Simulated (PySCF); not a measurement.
Mean harmonic wavenumber (cm⁻¹) of eight halogen compounds: PBE-D3(BJ) beside B3LYP-D3(BJ), computed with PySCF for isolated molecules in the bases named; differences from unrounded values. The eight are the first of their class met in an unordered collection, after screening for sound electronic states; none was chosen by its value. Each level has its own optimised geometry.

```json
[
 {"molecule": "(E)-1-chloro-1-fluoroprop-1-ene (C3H4ClF), SMILES C/C=C(\\F)Cl", "basis": "def2-SVP", "B3LYP-D3(BJ)": "1319", "PBE-D3(BJ)": "(withheld)", "difference": "(withheld)"},
 {"molecule": "C₅H₅F, SMILES C=C=C/C=C/F", "basis": "def2-SVP", "B3LYP-D3(BJ)": "1324", "PBE-D3(BJ)": "(withheld)", "difference": "(withheld)"},
 {"molecule": "(E)-1-bromo-2-fluoroprop-1-ene (C3H4BrF), SMILES C(/C)(=C/Br)F", "basis": "def2-SVP", "B3LYP-D3(BJ)": "1306", "PBE-D3(BJ)": "1270", "difference": "-36"},
 {"molecule": "C5H7F, SMILES C([C@@H](CC)F)#C", "basis": "def2-SVP", "B3LYP-D3(BJ)": "1403", "PBE-D3(BJ)": "(withheld)", "difference": "(withheld)"},
 {"molecule": "C2Cl2F2, SMILES F/C(Cl)=C(/F)Cl", "basis": "def2-SVP", "B3LYP-D3(BJ)": "679", "PBE-D3(BJ)": "659", "difference": "-21"},
 {"molecule": "C₄H₃Br, SMILES C#C/C=C\\Br", "basis": "def2-SVP", "B3LYP-D3(BJ)": "1264", "PBE-D3(BJ)": "1226", "difference": "-38"},
 {"molecule": "1-bromo-1-fluorocyclopropane (C3H4BrF), SMILES FC1(Br)CC1", "basis": "def2-SVP", "B3LYP-D3(BJ)": "1321", "PBE-D3(BJ)": "1285", "difference": "-36"},
 {"molecule": "trans-1,3,3,3-tetrafluoropropene (C3H2F4), SMILES F/C=C/C(F)(F)F", "basis": "def2-SVP", "B3LYP-D3(BJ)": "1047", "PBE-D3(BJ)": "1014", "difference": "-33"}
]
```

Problem. Complete the blanks. (Estimate from the structure and the level; the computed values follow.)

Solution. 
- C5H7F, SMILES C([C@@H](CC)F)#C, PBE-D3(BJ): 1363
- C5H7F, SMILES C([C@@H](CC)F)#C, difference: -40
- C₅H₅F, SMILES C=C=C/C=C/F, PBE-D3(BJ): 1287
- C₅H₅F, SMILES C=C=C/C=C/F, difference: -37
- (E)-1-chloro-1-fluoroprop-1-ene (C3H4ClF), SMILES C/C=C(\F)Cl, PBE-D3(BJ): 1284
- (E)-1-chloro-1-fluoroprop-1-ene (C3H4ClF), SMILES C/C=C(\F)Cl, difference: -35

PBE-D3(BJ) lies below B3LYP-D3(BJ) in 8 and above it in 0 of the eight; the mean signed difference is -34 and the largest -40 cm⁻¹.
